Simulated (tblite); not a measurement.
Compound: C4H14FNSi3.
Structure used (GFN2-xTB), in Å, numbered top down from 1:
```
atom  x, y, z in Å
F1     1.7413   -1.3974   -1.3611
Si2    0.9026   -0.1405   -0.7787
N3     1.8328    0.5695    0.4780
Si4    3.4944    1.0666    0.4092
C5    -0.7322   -0.7767   -0.1062
C6    -1.4753    0.0951    0.8877
Si7   -2.0451    1.7661    0.1799
C8    -0.8777   -2.2704    0.0525
C9    -1.5798   -1.5707   -1.0639
H10    0.7878    0.7241   -1.9463
H11    1.3829    0.6576    1.3723
H12    3.6515    1.9322   -0.7590
H13    3.7138    1.7889    1.6637
H14    4.3820   -0.0922    0.3079
H15   -0.8424    0.2713    1.7625
H16   -2.3499   -0.4500    1.2547
H17   -2.7956    2.4699    1.2258
H18   -2.9242    1.5404   -0.9694
H19   -0.8880    2.5694   -0.2170
H20   -1.4713   -2.6358    0.8791
H21   -0.0389   -2.9053   -0.1901
H22   -1.2202   -1.7277   -2.0701
H23   -2.6532   -1.4573   -1.0012
```

Calculated harmonic vibrations of the isolated species, GFN2-xTB (tblite), most abundant isotopes, no scaling. This tight-binding method is rough: wavenumbers can miss measured ones by several per cent, in bad cases by 10 to 20. Modes of hydrogen on silicon can be 10 to 20 % off. One conformer, not necessarily the lowest. The optimisation stopped once no atom felt more than 0.01 eV/Å.

Lowest wavenumbers of the output (negative numbers stand for imaginary wavenumbers):
```
mode    cm-1
  1     -35.5
  2      18.3
  3      30.9
  4      56.3
  5      84.6
  6     118.9
  7     131.5
  8     152.7
```

Q: Is this structure a minimum?

A: Not by this Hessian. 1 mode is imaginary beyond 20i (36i cm⁻¹), so at this level the point lies at or near a first-order saddle. The curvature is small, so loose convergence or finite differences may be the whole cause.

Q: Which atoms move in the imaginary mode?

A: 36i: H11 (N–H hydrogen) 39 %, F1 (silicon-bound fluorine) 20 %, N3 (nitrogen bridging silicon atoms) 14 %. These are shares of the mass-weighted motion.

Q: What is the remedy?

A: Step along that mode in both directions, optimise again with tighter thresholds and repeat the frequencies. The zero-point energy of this point (102.3 kcal/mol) counts the 62 real modes alone, and thermal corrections from it aren't those of a minimum.

Run time: the GFN2-xTB harmonic vibrations run behind this (23 atoms in its input) took 2.4 s of wall time on one thread of Arm Neoverse N1, with a peak memory of 0.18 GiB. The host was shared with other jobs.
